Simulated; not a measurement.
Coulomb parameter of the 5f shell of neutral americium in the model configuration [Rn] 5f5.5 7s2 7p1.5, as a second difference U = [E(n + 0.5) + E(n - 0.5) - 2 E(n)] / (0.5)^2 with all orbitals relaxed. "Bare": the charge of the atom changes with n. "Screened": the 7p shell takes up the change at fixed total charge, which measures U(5f,5f) + U(7p,7p) - 2 U(5f,7p). All-electron calculation, scalar-relativistic Kohn-Sham, PBEsol, spin-unpolarised, spherical densities, finite nucleus; Fermi nuclear charge, rms radius 5.9048 fm. Program: a radial shooting solver on a logarithmic mesh with Libxc functionals.

| case | configuration | E - E(n) (eV) |
|---|---|---|
| start | [Rn] 5f5.5 7s2 7p1.5 | 0.000 |
| bare +0.5 | [Rn] 5f6 7s2 7p1.5 | -4.613 |
| bare -0.5 | [Rn] 5f5 7s2 7p1.5 | 7.427 |
| screened +0.5 | [Rn] 5f6 7s2 7p1 | -4.059 |
| screened -0.5 | [Rn] 5f5 7s2 7p2 | 5.492 |

U(bare) = 11.257 eV, U(screened by 7p) = 5.733 eV, against the Slater integral F0(5f,5f) = 20.126 eV with frozen orbitals. The step up makes a negative ion, whose loosely bound charge lowers the bare value.

Time and hardware: 5 timed runs behind this took 0.14 to 0.16 s of wall time each (median 0.15 s), on one thread (processor not recorded).
